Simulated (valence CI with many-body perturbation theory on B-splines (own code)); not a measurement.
# E1 line list for Pa86+

Calculated by configuration interaction combined with many-body perturbation theory (CI+MBPT): three valence electrons over a frozen Dirac-Fock core [He], a basis of 11 s, 11 p, 9 d, 7 f, 5 g, 2 h, 1 i functions for each j, with the one-electron correlation potential Σ1 (screened to all orders), the two-electron term Σ2, the three-electron term Σ3, Breit, model QED; selected single and double excitations, second order for the rest (own B-spline code, finite nucleus).

The last digits are not significant, and no measured levels were compared; by estimate large intervals hold to a few tenths of a per cent, small ones and those within an open d or f shell to about a per cent.

Lines 151 to 200 of 269 in falling wavelength, among levels below 1756.2 Ry, chosen from the strongest by gf and those to the six lowest levels. Wavelengths and rates use the calculated energies. Electric multipoles are in the length gauge, E1 and E2 with the static RPA response of the core. Weak lines are less certain than strong ones. Lines between different terms over intervals too small for the method are left out, as are lines whose strength nearly cancels. The highest levels of a list are the least certain.

Levels are named by their leading jj configuration (3d3/2^4 stands for four electrons in 3d with j = 3/2), which in mixed levels can hold well under half, so a name can repeat and another be missing. Letters in brackets count levels of one name in rising energy.

```tsv
λ vac (nm)	Upper	Lower	A (s⁻¹)	S (a.u.) with core polarisation	S without
0.08180	(2s 2p3/2 3d5/2) J=3/2 [a]	(2s 2p3/2^2) J=1/2	8.33e+14	9.00e-04	9.01e-04
0.08178	(2p1/2 2p3/2 3d5/2) J=3/2 [b]	(2p1/2 2p3/2^2) J=1/2	3.57e+15	3.85e-03	3.85e-03
0.08175	(2p1/2 2p3/2 3d5/2) J=1/2	(2p1/2 2p3/2^2) J=1/2	3.76e+15	2.03e-03	2.03e-03
0.08166	(2s 2p1/2 3d5/2) J=3/2	(2s 2p1/2 2p3/2) J=1/2	2.54e+15	2.73e-03	2.73e-03
0.08166	(2s 2p1/2 3d5/2) J=3/2	(2s 2p1/2 2p3/2) J=3/2 [b]	5.88e+14	6.32e-04	6.32e-04
0.08165	(2p1/2^2 3d5/2) J=5/2	(2p1/2^2 2p3/2) J=3/2	3.67e+15	5.91e-03	5.91e-03
0.08165	(2s 2p1/2 3d5/2) J=5/2 [b]	(2s 2p1/2 2p3/2) J=3/2 [b]	2.89e+15	4.67e-03	4.67e-03
0.08160	(2s 2p3/2 3d5/2) J=1/2	(2s 2p3/2^2) J=1/2	2.96e+15	1.59e-03	1.59e-03
0.08156	(2p1/2 2p3/2 3d5/2) J=5/2 [a]	(2p1/2 2p3/2^2) J=5/2	1.37e+15	2.21e-03	2.21e-03
0.08146	(2p1/2 2p3/2 3d5/2) J=5/2 [b]	(2p1/2 2p3/2^2) J=5/2	1.53e+15	2.45e-03	2.45e-03
0.08146	(2p1/2 2p3/2 3d5/2) J=3/2 [a]	(2p1/2 2p3/2^2) J=3/2	2.44e+15	2.60e-03	2.60e-03
0.08145	(2p1/2 2p3/2 3d5/2) J=5/2 [a]	(2p1/2 2p3/2^2) J=3/2	1.85e+15	2.96e-03	2.97e-03
0.08142	(2p1/2 2p3/2 3d5/2) J=7/2 [b]	(2p1/2 2p3/2^2) J=5/2	5.91e+15	1.26e-02	1.26e-02
0.08136	(2s 2p1/2 3d5/2) J=5/2 [a]	(2s 2p1/2 2p3/2) J=5/2	4.59e+13	7.32e-05	7.32e-05
0.08135	(2p1/2 2p3/2 3d5/2) J=5/2 [b]	(2p1/2 2p3/2^2) J=3/2	3.99e+15	6.36e-03	6.37e-03
0.08132	(2p1/2^2 3p3/2) J=3/2	(2s 2p1/2 2p3/2) J=3/2 [b]	6.38e+13	6.77e-05	6.78e-05
0.08131	(2s 2p1/2 3p3/2) J=5/2	(2s^2 2p3/2) J=3/2	1.55e+14	2.47e-04	2.47e-04
0.08117	(2s 2p3/2 3d5/2) J=5/2 [b]	(2s 2p3/2^2) J=3/2	5.27e+15	8.34e-03	8.35e-03
0.08117	(2s 2p1/2 3d5/2) J=7/2	(2s 2p1/2 2p3/2) J=5/2	3.73e+15	7.87e-03	7.87e-03
0.08116	(2s 2p3/2 3d5/2) J=3/2 [b]	(2s 2p3/2^2) J=3/2	1.12e+15	1.19e-03	1.19e-03
0.08116	(2s 2p3/2 3d5/2) J=3/2 [b]	(2s 2p3/2^2) J=1/2	2.52e+15	2.66e-03	2.66e-03
0.08113	(2s 2p1/2 3d5/2) J=5/2 [a]	(2s 2p1/2 2p3/2) J=3/2 [a]	3.33e+15	5.27e-03	5.27e-03
0.08111	(2s 2p1/2 3d5/2) J=3/2	(2s 2p1/2 2p3/2) J=5/2	2.90e+13	3.06e-05	3.06e-05
0.08110	(2s 2p1/2 3d5/2) J=5/2 [b]	(2s 2p1/2 2p3/2) J=5/2	5.23e+14	8.25e-04	8.26e-04
0.08108	(2s 2p3/2 3d5/2) J=5/2 [a]	(2s 2p3/2^2) J=5/2	2.63e+15	4.14e-03	4.14e-03
0.08105	(2s 2p3/2 3d5/2) J=7/2 [a]	(2s 2p3/2^2) J=5/2	4.39e+15	9.22e-03	9.22e-03
0.08100	(2s^2 3d5/2) J=5/2	(2s^2 2p3/2) J=3/2	3.64e+15	5.72e-03	5.73e-03
0.08089	(2p1/2 2p3/2 3p3/2) J=7/2	(2s 2p3/2^2) J=5/2	8.25e+14	1.72e-03	1.72e-03
0.08088	(2s 2p1/2 3d5/2) J=3/2	(2s 2p1/2 2p3/2) J=3/2 [a]	1.91e+14	1.99e-04	1.99e-04
0.08087	(2s 2p1/2 3d5/2) J=5/2 [b]	(2s 2p1/2 2p3/2) J=3/2 [a]	2.80e+14	4.39e-04	4.39e-04
0.08055	(2p1/2^2 3p3/2) J=3/2	(2s 2p1/2 2p3/2) J=3/2 [a]	2.45e+13	2.53e-05	2.53e-05
0.08051	(2s 2p3/2 3d5/2) J=7/2 [b]	(2s 2p3/2^2) J=5/2	9.89e+14	2.04e-03	2.04e-03
0.07117	(2s 2p1/2 3s) J=1/2 [a]	(2s 2p1/2^2) J=1/2	7.57e+13	2.69e-05	2.69e-05
0.07103	(2s 2p1/2 3s) J=3/2	(2s 2p1/2^2) J=1/2	1.49e+14	1.05e-04	1.05e-04
0.07082	(2s 2p3/2 3s) J=5/2	(2s 2p1/2 2p3/2) J=5/2	1.09e+14	1.15e-04	1.15e-04
0.07070	(2s 2p3/2 3s) J=1/2	(2s 2p1/2 2p3/2) J=3/2 [b]	1.84e+14	6.42e-05	6.41e-05
0.07066	(2s 2p3/2 3s) J=3/2 [a]	(2s 2p1/2 2p3/2) J=5/2	1.15e+14	7.98e-05	7.95e-05
0.07066	(2s 2p3/2 3s) J=3/2 [b]	(2s 2p1/2 2p3/2) J=3/2 [b]	7.77e+13	5.41e-05	5.40e-05
0.07065	(2s 2p3/2 3s) J=5/2	(2s 2p1/2 2p3/2) J=3/2 [a]	9.81e+13	1.02e-04	1.02e-04
0.07064	(2s^2 3s) J=1/2	(2s^2 2p1/2) J=1/2	1.62e+14	5.65e-05	5.63e-05
0.07049	(2s 2p3/2 3s) J=3/2 [a]	(2s 2p1/2 2p3/2) J=3/2 [a]	2.92e+13	2.02e-05	2.02e-05
0.06923	(2p1/2 2p3/2 3p1/2) J=1/2	(2s 2p1/2 2p3/2) J=3/2 [b]	1.99e+14	6.51e-05	6.51e-05
0.06917	(2p1/2 2p3/2 3p1/2) J=5/2	(2s 2p1/2 2p3/2) J=3/2 [b]	9.26e+14	9.07e-04	9.07e-04
0.06917	(2s 2p1/2 3p1/2) J=1/2 [a]	(2s^2 2p1/2) J=1/2	5.23e+14	1.71e-04	1.71e-04
0.06904	(2s 2p1/2 3p1/2) J=3/2	(2s^2 2p1/2) J=1/2	1.31e+15	8.54e-04	8.53e-04
0.06899	(2s 2p3/2 3p1/2) J=5/2	(2s^2 2p3/2) J=3/2	1.23e+15	1.20e-03	1.20e-03
0.06899	(2s 2p3/2 3p1/2) J=3/2 [a]	(2s^2 2p3/2) J=3/2	4.77e+14	3.09e-04	3.09e-04
0.06894	(2p1/2^2 3p1/2) J=1/2	(2s 2p1/2^2) J=1/2	2.06e+15	6.68e-04	6.68e-04
0.06889	(2p1/2 2p3/2 3p1/2) J=3/2 [b]	(2s 2p1/2 2p3/2) J=3/2 [b]	4.72e+14	3.04e-04	3.04e-04
0.06882	(2p1/2 2p3/2 3p1/2) J=3/2 [a]	(2s 2p1/2 2p3/2) J=5/2	4.43e+14	2.85e-04	2.85e-04
```

The calculation behind this needed 5.2 min of wall time on one thread of AMD EPYC 7R43 (Zen 3). The host was shared with other jobs.
